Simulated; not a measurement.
```xyz
9

B     0.9844   -0.4178   -0.5141
C    -0.1725    0.4687    0.0040
N    -1.1964    0.0883    0.7197
F    -0.2278    1.7581   -0.2487
H     2.0009    0.0931   -0.0824
H     0.8046   -1.5582   -0.1447
H     0.9750   -0.2791   -1.7234
H    -1.9145    0.7315    1.0184
H    -1.2537   -0.8846    0.9713
```

Total charge 0; spin multiplicity 1. The bonds changed during the relaxation, so this is another structure than the one it started from.

(1) List the CAM-B3LYP/def2-TZVPP orbital energies in eV. (An estimate is asked.)

## Answers

(1) The program gave: Occupied: -675.34, -394.03, -283.37, -183.06, -37.37, -29.37, -21.40, -19.16, -18.23, -16.41, -16.24, -14.45, -12.54, -10.94, -9.76, -9.52. Lowest empty: -0.02, 1.01, 2.15, 3.00, 3.81, 3.86, 4.26, 4.63.
